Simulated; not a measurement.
`C[SiH2]N[SiH2]O` + `CBC=S` → `O[SiH2]C=S` + `CBN[SiH2]C`  (redistribution)

Computed with an electronic-structure code on PBE0-D4/def2-TZVP structures; ΔE is electronic, products minus reactants. CCSD(T)/CBS adds triple-zeta CCSD(T) − MP2 to the extrapolated MP2 energy (def2 sets, frozen cores). Functionals use def2-TZVPP. One conformer a species, not always the lowest.

`C[SiH2]N[SiH2]O`:

```xyz
14

C     1.408    2.031   -0.150
Si    0.154    0.900    0.640
N    -0.545   -0.200   -0.501
Si   -0.579   -1.915   -0.412
O    -1.564   -2.520    0.760
H     2.225    1.458   -0.594
H     0.949    2.636   -0.937
H     1.830    2.716    0.591
H    -0.895    1.739    1.288
H     0.786    0.047    1.681
H    -1.019    0.203   -1.297
H    -1.012   -2.379   -1.759
H     0.750   -2.449   -0.042
H    -2.488   -2.267    0.735
```

`CBC=S`:

Z-matrix (Å, degrees):
```
C
B 1 1.567
H 1 1.091 2 114.4
H 1 1.099 2 107.2 3 -119.4
H 1 1.093 2 111.9 3 124.8
C 2 1.533 1 122.9 3 13.1
S 2 2.365 1 115.5 3 -35.7
H 2 1.200 1 120.7 3 -170.0
H 6 1.088 2 138.4 1 86.5
```

`O[SiH2]C=S`:

```xyz
8

O    -0.927    1.242    0.757
Si    0.481    0.478    0.437
C     0.097   -0.973   -0.704
S    -1.421   -1.253   -1.174
H    -1.679    0.821    0.316
H     1.110   -0.051    1.675
H     1.447    1.374   -0.250
H     0.890   -1.638   -1.058
```

`CBN[SiH2]C`:

```xyz
15

C    -0.878    0.261   -1.800
B    -0.821   -1.104   -1.028
N    -0.474   -1.199    0.330
Si   -0.040    0.092    1.426
C     1.626    0.829    1.031
H    -1.841    0.366   -2.310
H    -0.722    1.156   -1.191
H    -0.126    0.262   -2.597
H    -1.075   -2.127   -1.610
H    -0.466   -2.128    0.725
H    -1.077    1.157    1.392
H    -0.023   -0.512    2.787
H     1.635    1.252    0.024
H     1.872    1.626    1.736
H     2.409    0.069    1.086
```

```json
{"level": "ωB97X-V", "ΔE (kJ/mol)": "-48.4"}
{"level": "PBE", "ΔE (kJ/mol)": "-41.3"}
{"level": "SCS-MP2/def2-TZVPP", "ΔE (kJ/mol)": "-46.2"}
{"level": "HF/CBS(def2)", "ΔE (kJ/mol)": "-47.5"}
```

Question: What does CCSD(T)/CBS give? (Best estimate.)

Answer: the program gave: -46.4 kJ/mol. The listed levels differ from it by -2.0, 5.1, 0.2, -1.1 kJ/mol.

Largest T1 diagnostic among the species: 0.019.

CCSD(T)/CBS has its own doubt, a few kJ/mol and more with outer-core shells, so smaller differences from it don't rank the levels.

Wall times of runs on species here (8 to 15 atoms): PBE0-D4/def2-TZVPP single point (4 runs), 2.6 to 7 s each on 2 to 4 threads, plus one NVIDIA H100 GPU for one of the runs; wB97X-V/def2-TZVPP single point (4 runs), 6.5 to 11 s each on 2 to 4 threads, plus one NVIDIA H100 GPU for one of the runs; PBE0-D4/def2-TZVP relaxation (4 runs), 28 to 38 s each on 2 to 4 threads, plus one NVIDIA H100 GPU for one of the runs; CCSD(T)/def2-TZVPP single point (4 runs), 7 s to 13 min each on 2 to 4 threads, plus one NVIDIA H100 GPU for one of the runs; PBE0-D4/def2-TZVP vibrational analysis (3 runs), 98 s to 3.6 min each on 2 to 4 threads. They ran on various AMD EPYC and Arm Neoverse processors. The hosts and some GPUs were shared, and the program was a development build.
